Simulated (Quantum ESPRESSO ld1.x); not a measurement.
The numbers below are computed, except where a source is named.
Ionisation ladder of mendelevium, from Md I to Md XXII. Each ion is in the ground configuration listed by NIST, and IE = E(next ion) - E(this ion). Code: ld1.x of Quantum ESPRESSO 7.5. Model: Dirac Kohn-Sham, relativistic LDA (MacDonald-Vosko exchange, VWN5 correlation), spin-unpolarised, spherical densities, point nucleus; open shells fill j = l - 1/2 first.

[
 {"species": "Md I", "configuration": "[Rn] 5f13 7s2", "E (hartree)": "-35743.23", "IE, Delta-SCF (eV)": "7.071", "-e(HOMO) (eV)": "4.294", "HOMO": "7s1/2", "<r> HOMO (bohr)": "3.77", "IE, NIST (eV)": "6.6", "kind": "semi-emp.", "error (eV)": "+0.491"},
 {"species": "Md II", "configuration": "[Rn] 5f13 7s1", "E (hartree)": "-35742.97", "IE, Delta-SCF (eV)": "13.012", "-e(HOMO) (eV)": "9.969", "HOMO": "7s1/2", "<r> HOMO (bohr)": "3.42", "IE, NIST (eV)": "12.4", "kind": "semi-emp.", "error (eV)": "+0.612"},
 {"species": "Md III", "configuration": "[Rn] 5f13", "E (hartree)": "-35742.49", "IE, Delta-SCF (eV)": "27.009", "-e(HOMO) (eV)": "19.526", "HOMO": "5f7/2", "<r> HOMO (bohr)": "1.10", "IE, NIST (eV)": "24.3", "kind": "semi-emp.", "error (eV)": "+2.709"},
 {"species": "Md IV", "configuration": "[Rn] 5f12", "E (hartree)": "-35741.50", "IE, Delta-SCF (eV)": "43.070", "-e(HOMO) (eV)": "34.782", "HOMO": "5f7/2", "<r> HOMO (bohr)": "1.05", "IE, NIST (eV)": "40.0", "kind": "semi-emp.", "error (eV)": "+3.070"},
 {"species": "Md V", "configuration": "[Rn] 5f11", "E (hartree)": "-35739.91", "IE, Delta-SCF (eV)": "60.536", "-e(HOMO) (eV)": "51.589", "HOMO": "5f7/2", "<r> HOMO (bohr)": "1.01", "IE, NIST (eV)": "54", "kind": "theory", "error (eV)": "+6.436"},
 {"species": "Md VI", "configuration": "[Rn] 5f10", "E (hartree)": "-35737.69", "IE, Delta-SCF (eV)": "79.203", "-e(HOMO) (eV)": "69.682", "HOMO": "5f7/2", "<r> HOMO (bohr)": "0.983", "IE, NIST (eV)": "76", "kind": "theory", "error (eV)": "+3.203"},
 {"species": "Md VII", "configuration": "[Rn] 5f9", "E (hartree)": "-35734.78", "IE, Delta-SCF (eV)": "98.937", "-e(HOMO) (eV)": "88.901", "HOMO": "5f7/2", "<r> HOMO (bohr)": "0.956", "IE, NIST (eV)": "96", "kind": "theory", "error (eV)": "+2.937"},
 {"species": "Md VIII", "configuration": "[Rn] 5f8", "E (hartree)": "-35731.14", "IE, Delta-SCF (eV)": "119.64", "-e(HOMO) (eV)": "109.13", "HOMO": "5f7/2", "<r> HOMO (bohr)": "0.932", "IE, NIST (eV)": "115", "kind": "theory", "error (eV)": "+4.5"},
 {"species": "Md IX", "configuration": "[Rn] 5f7", "E (hartree)": "-35726.75", "IE, Delta-SCF (eV)": "141.24", "-e(HOMO) (eV)": "129.76", "HOMO": "6p3/2", "<r> HOMO (bohr)": "1.39", "IE, NIST (eV)": "144", "kind": "theory", "error (eV)": "-2.7"},
 {"species": "Md X", "configuration": "[Rn] 5f6", "E (hartree)": "-35721.56", "IE, Delta-SCF (eV)": "166.82", "-e(HOMO) (eV)": "147.69", "HOMO": "6p3/2", "<r> HOMO (bohr)": "1.36", "IE, NIST (eV)": "162", "kind": "theory", "error (eV)": "+4.8"},
 {"species": "Md XI", "configuration": "[Rn] 5f5", "E (hartree)": "-35715.43", "IE, Delta-SCF (eV)": "190.31", "-e(HOMO) (eV)": "166.24", "HOMO": "6p3/2", "<r> HOMO (bohr)": "1.33", "IE, NIST (eV)": "187", "kind": "theory", "error (eV)": "+3.3"},
 {"species": "Md XII", "configuration": "[Rn] 5f4", "E (hartree)": "-35708.43", "IE, Delta-SCF (eV)": "150.68", "-e(HOMO) (eV)": "185.34", "HOMO": "6p3/2", "<r> HOMO (bohr)": "1.30", "IE, NIST (eV)": "215", "kind": "theory", "error (eV)": "-64.3"},
 {"species": "Md XIII", "configuration": "[Hg] 5f7 6p2", "E (hartree)": "-35702.89", "IE, Delta-SCF (eV)": "216.37", "-e(HOMO) (eV)": "204.33", "HOMO": "5f7/2", "<r> HOMO (bohr)": "0.877", "IE, NIST (eV)": "240", "kind": "theory", "error (eV)": "-23.6"},
 {"species": "Md XIV", "configuration": "[Hg] 5f6 6p2", "E (hartree)": "-35694.94", "IE, Delta-SCF (eV)": "252.44", "-e(HOMO) (eV)": "231.77", "HOMO": "5f5/2", "<r> HOMO (bohr)": "0.848", "IE, NIST (eV)": "260", "kind": "theory", "error (eV)": "-7.6"},
 {"species": "Md XV", "configuration": "[Hg] 5f6 6p1", "E (hartree)": "-35685.67", "IE, Delta-SCF (eV)": "272.05", "-e(HOMO) (eV)": "253.30", "HOMO": "5f5/2", "<r> HOMO (bohr)": "0.839", "IE, NIST (eV)": "282", "kind": "theory", "error (eV)": "-9.9"},
 {"species": "Md XVI", "configuration": "[Hg] 5f6", "E (hartree)": "-35675.67", "IE, Delta-SCF (eV)": "288.25", "-e(HOMO) (eV)": "275.21", "HOMO": "5f5/2", "<r> HOMO (bohr)": "0.831", "IE, NIST (eV)": "307", "kind": "theory", "error (eV)": "-18.7"},
 {"species": "Md XVII", "configuration": "[Hg] 5f5", "E (hartree)": "-35665.07", "IE, Delta-SCF (eV)": "314.78", "-e(HOMO) (eV)": "301.40", "HOMO": "5f5/2", "<r> HOMO (bohr)": "0.816", "IE, NIST (eV)": "334", "kind": "theory", "error (eV)": "-19.2"},
 {"species": "Md XVIII", "configuration": "[Hg] 5f4", "E (hartree)": "-35653.51", "IE, Delta-SCF (eV)": "341.96", "-e(HOMO) (eV)": "328.26", "HOMO": "5f5/2", "<r> HOMO (bohr)": "0.803", "IE, NIST (eV)": "360", "kind": "theory", "error (eV)": "-18.0"},
 {"species": "Md XIX", "configuration": "[Hg] 5f3", "E (hartree)": "-35640.94", "IE, Delta-SCF (eV)": "369.78", "-e(HOMO) (eV)": "355.77", "HOMO": "5f5/2", "<r> HOMO (bohr)": "0.790", "IE, NIST (eV)": "386", "kind": "theory", "error (eV)": "-16.2"},
 {"species": "Md XX", "configuration": "[Hg] 5f2", "E (hartree)": "-35627.35", "IE, Delta-SCF (eV)": "398.21", "-e(HOMO) (eV)": "383.89", "HOMO": "5f5/2", "<r> HOMO (bohr)": "0.778", "IE, NIST (eV)": "412", "kind": "theory", "error (eV)": "-13.8"},
 {"species": "Md XXI", "configuration": "[Hg] 5f1", "E (hartree)": "-35612.72", "IE, Delta-SCF (eV)": "427.24", "-e(HOMO) (eV)": "412.62", "HOMO": "5f5/2", "<r> HOMO (bohr)": "0.767", "IE, NIST (eV)": "438", "kind": "theory", "error (eV)": "-10.8"},
 {"species": "Md XXII", "configuration": "[Hg]", "E (hartree)": "-35597.02", "IE, Delta-SCF (eV)": "469.02", "-e(HOMO) (eV)": "457.65", "HOMO": "6s1/2", "<r> HOMO (bohr)": "0.994", "IE, NIST (eV)": "462", "kind": "theory", "error (eV)": "+7.0"}
]

Reference values: NIST Atomic Spectra Database (exp. = measured, semi-emp. = semi-empirical, theory = theoretical value adopted there). Errors are taken from the NIST values before rounding. The ionisation energy per charge of the ion left behind rises most, in proportion, at Md III ([Rn] 5f13), from 6.506 to 9.003 eV. Against the entries that are not theoretical the mean signed error is +7.8 % and the largest +11.1 %. Spin polarisation and multiplet splitting are left out, so open shells lie too high by an amount that depends on their filling. Where the value falls from one ion to the next, the NIST configurations are not the lowest of this model.

Beside tabulated values, note that spin-unpolarised runs miss the spin-polarisation part of the exchange energy of open shells.

Timing: 23 timed runs behind this took 0.88 to 1.1 s of wall time each (median 0.96 s), on one thread of Intel Xeon at 2.6 GHz. The hosts were shared, so the times are rough.
